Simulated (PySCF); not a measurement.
## Property card for `P[Si](F)([SiH2]C)F`

Compound: CH7F2PSi2.
Numbering: `[CH3:1][SiH2:2][Si:3]([F:4])([F:5])[PH2:6]` (hydrogens: H7, H8, H9 on C1; H10, H11 on Si2; H12, H13 on P6)

Structure used (GFN2-xTB), in Å, numbered top down from 1:
```
atom  x, y, z in Å
C1    -1.368   -1.353   -0.307
Si2   -1.267    0.517    0.014
Si3    0.945    1.199   -0.173
F4     1.097    2.606    0.600
F5     1.216    1.728   -1.672
P6     2.789    0.037    0.358
H7    -2.386   -1.711   -0.187
H8    -0.743   -1.918    0.380
H9    -1.053   -1.602   -1.317
H10   -1.771    0.800    1.367
H11   -2.135    1.216   -0.943
H12    2.378   -1.116   -0.296
H13    2.294   -0.403    1.577
```

Among its groups: Si–H bond and C–Si bond.

From GFN2-xTB geometry:

* Point group of the GFN2-xTB geometry: C1
* Rotational constants A, B, C of the GFN2-xTB geometry: 2.137, 1.190, 0.960 GHz

From wB97X-D/def2-SVPD ground state and vertical TDDFT (core frozen in the response) (PySCF):

- Dipole moment: 3.63 D
- HOMO energy: -9.50 eV
- LUMO energy: 0.81 eV
- HOMO–LUMO gap: 10.31 eV
- Lowest singlet excitation: 5.92 eV (210 nm, f = 0.006)
- Strongest line among the 8 lowest singlet transitions: S2 at 6.39 eV (194 nm, f = 0.531)
- Lowest triplet excitation (Tamm–Dancoff): 5.16 eV
- Static isotropic polarisability: 93.5 au
- Electronic spatial extent ⟨r²⟩ about the centre of nuclear charge: 1284 bohr²

**PBE0/pcSseg-1 ground state and GIAO shieldings, non-relativistic (PySCF)**

- Lowest Hirshfeld atomic charge: -0.21 e on C1/F4/F5
- Highest Hirshfeld atomic charge: +0.38 e on Si3
- 13C chemical shifts (computed TMS as zero) by class: -10.8 (C1) ppm
- 1H chemical shifts (computed TMS as zero) by class: 3.97 (H10/H11), 1.23 (H12/H13), 0.17 (H7/H8/H9) ppm
- Isotropic shieldings of nuclei other than C and H, by class: 301 (F4/F5), 297 (Si3), 428 (Si2), 597 (P6) ppm
- Mayer bond orders between heavy atoms: C1–Si2 0.95, Si2–Si3 0.83, Si3–F4 0.93, Si3–F5 0.92, Si3–P6 0.95

Monoisotopic mass (most abundant isotopes): 143.9792 u.

The rotational constants make it an asymmetric top with κ = (2B − A − C)/(A − C) = -0.61, nearer the prolate limit (−1). In atomic units the dipole is 1.43 e·bohr (1 au = 2.5417 D). In wavenumbers S1 is 47700 cm⁻¹ (1 eV = 8065.54 cm⁻¹). S1 lies 4.39 eV below the HOMO–LUMO gap; its leading configuration is HOMO→LUMO+1, weight 0.91. The largest Löwdin shares of the HOMO are 0.47 on P6, 0.18 on Si3, 0.14 on Si2 and 0.04 on H12. With B = h/(8π²I), that is 505.379 GHz u Å² over I, the principal moments of inertia are 236.4, 424.6 and 526.3 u Å² (most abundant isotopes). No computed singlet falls in the visible range (750 to 380 nm, 1.65 to 3.26 eV); S1 lies 2.66 eV above its blue end. The principal polarisabilities are 76.8, 88.2 and 115.6 au; their mean is the isotropic value.

Isolated species at its GFN2-xTB geometry (one conformer only). NMR classes are plain means over equivalent atoms (diastereotopic ones count apart unless rotation or inversion swaps them), as if these changed places fast; in this geometry the members of some classes differ.

For the NMR shielding job (PBE0/pcSseg-1), time: 17 s; peak memory 0.77 GiB. Hardware: one thread of an Arm Neoverse V2, no GPU, shared host with 32 logical CPUs at a one-minute load of 18.
